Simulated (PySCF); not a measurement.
AtN⁺ at PW91

Level: PW91. At def2-SVP with ECP60, N def2-SVP; scalar-relativistic core potentials (PySCF 2.14).

```
state                                                                                                             : ²Π (doublet), unpaired electrons π ↑
bond length                                                                                                       : 2.007 Å
harmonic wavenumber                                                                                               : 648 cm⁻¹
force constant                                                                                                    : 3.25 mdyn/Å
rotational constant Be                                                                                            : 0.3189 cm⁻¹
anharmonicity ωexe                                                                                                : 7.07 cm⁻¹
vibration–rotation constant αe                                                                                    : 0.00322 cm⁻¹
bond order (Mayer)                                                                                                : 2.22
dipole moment (positive dipole points towards N; it is taken about the centre of mass and depends on that origin) : -0.97 D
```

Spin–orbit coupling is left out, which matters for elements this heavy, above all for dissociation energies. The state was picked by a PBE0 search and need not be the measured ground state.
